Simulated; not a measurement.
`C[CH]([SiH3])[SnH3]`, relaxed with RKS PBE0-D4/def2-TZVP in the Gaussian-basis code of the program from a PBE-D4/def2-SVP geometry. The force threshold is 0.005 eV/Å; the program also tests the step.

The species carries charge 0 and has multiplicity 1. Sn takes the def2 core potential.

Start:

```xyz
14

C     1.352    0.883   -0.342
C    -0.102    0.518    0.005
Si   -0.333   -0.091    1.784
Sn   -0.907   -0.938   -1.425
H     1.747    1.673    0.333
H     1.451    1.267   -1.379
H     2.037    0.013   -0.252
H    -0.758    1.408   -0.122
H     0.177    0.933    2.770
H     0.429   -1.372    2.016
H    -1.789   -0.352    2.073
H    -2.576   -1.272   -1.113
H     0.004   -2.407   -1.336
H    -0.732   -0.263   -3.011
```

| step | energy (eV) | largest force (eV/Å) | largest move (Å) |
| --- | --- | --- | --- |
| 1 | -15940.7047 | 0.478 | 0.000 |
| 2 | -15940.7497 | 0.189 | 0.067 |
| 3 | -15940.7577 | 0.110 | 0.034 |
| 4 | -15940.7585 | 0.055 | 0.014 |
| 5 | -15940.7587 | 0.008 | 0.009 |
| 6 | -15940.7587 | 0.002 | 0.009 |
| 7 | -15940.7588 | 0.009 | 0.018 |
| 8 (rejected) | -15940.7588 | 0.018 | 0.029 |
| 9 | -15940.7588 | 0.008 | 0.014 |
| 10 (rejected) | -15940.7588 | 0.013 | 0.048 |
| 11 | -15940.7588 | 0.007 | 0.024 |
| 12 | -15940.7588 | 0.006 | 0.032 |
| 13 | -15940.7588 | 0.003 | 0.012 |

End:

```xyz
14

C     1.324    0.883   -0.337
C    -0.122    0.517    0.003
Si   -0.311   -0.096    1.758
Sn   -0.901   -0.922   -1.408
H     1.710    1.654    0.338
H     1.425    1.265   -1.357
H     1.989    0.019   -0.247
H    -0.771    1.394   -0.111
H     0.187    0.915    2.734
H     0.477   -1.345    1.949
H    -1.739   -0.389    2.063
H    -2.569   -1.190   -1.157
H    -0.051   -2.396   -1.242
H    -0.649   -0.308   -2.985
```

Run time 27 s (2 threads of an AMD EPYC 7R13 on a shared host and a share of an NVIDIA H100 80 GB); peak host memory 0.91 GiB.
